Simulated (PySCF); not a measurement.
Start geometry of `NC(=O)[C@@H]1CC=CCC1` from GFN2-xTB (Å):
```
atom  x, y, z in Å
N1     2.917   -0.053    0.347
C2     1.935    0.065   -0.579
O3     2.159    0.448   -1.704
C4     0.547   -0.290   -0.062
C5    -0.337   -0.783   -1.208
C6    -1.788   -0.773   -0.849
C7    -2.281   -0.161    0.215
C8    -1.433    0.610    1.180
C9    -0.082    0.961    0.565
H10    3.856    0.207    0.094
H11    2.736   -0.345    1.290
H12    0.631   -1.067    0.705
H13   -0.167   -0.142   -2.079
H14   -0.039   -1.794   -1.497
H15   -2.441   -1.305   -1.527
H16   -3.339   -0.200    0.434
H17   -1.289    0.013    2.088
H18   -1.954    1.524    1.478
H19    0.581    1.384    1.324
H20   -0.220    1.708   -0.219
```

Problem. What comes out of this run: PySCF 2.14.0, PBE0-D3(BJ)/def2-SVP geometry optimisation, gas phase?

Solution. 
```
atom  x, y, z in Å
N1     2.8126   -0.1528    0.3279
C2     1.8336   -0.0217   -0.6060
O3     2.0591    0.3662   -1.7344
C4     0.4317   -0.3506   -0.1101
C5    -0.4472   -0.8464   -1.2527
C6    -1.9035   -0.8364   -0.9040
C7    -2.4079   -0.2151    0.1677
C8    -1.5647    0.5776    1.1216
C9    -0.1916    0.8920    0.5411
H10    3.7562    0.1108    0.0770
H11    2.6245   -0.4797    1.2634
H12    0.5005   -1.1395    0.6611
H13   -0.2497   -0.2186   -2.1395
H14   -0.1398   -1.8636   -1.5487
H15   -2.5786   -1.3782   -1.5745
H16   -3.4827   -0.2730    0.3684
H17   -1.4618    0.0225    2.0736
H18   -2.0818    1.5145    1.3890
H19    0.4759    1.2952    1.3191
H20   -0.2827    1.6724   -0.2329
```

The energy falls by 1.1 kcal/mol over 5 energy and gradient evaluations, the largest force component goes from 0.0138 to 3.7e-04 Eh/bohr, and the atoms move by 0.034 Å rms after alignment. Among the bonds, C6=C7, C6–H15 and C7–H16 change most and about equally (+0.014 to +0.015 Å). Bonds longer at the end by more than 0.005 Å: 11 of 20; shorter: 0. Rotational constants go from 3359, 1126, 943.5 to 3329, 1118, 936.2 MHz. The orientation of the end geometry is arbitrary; only internal coordinates are fixed.

The run used 181 basis functions and 35 SCF cycles in all.

Stationary, but not proved a minimum. One conformer, not necessarily the lowest.

Time and hardware: the PBE0-D3(BJ)/def2-SVP geometry optimisation behind this (20 atoms in its input) took 3.5 min of wall time on one thread (processor not recorded).
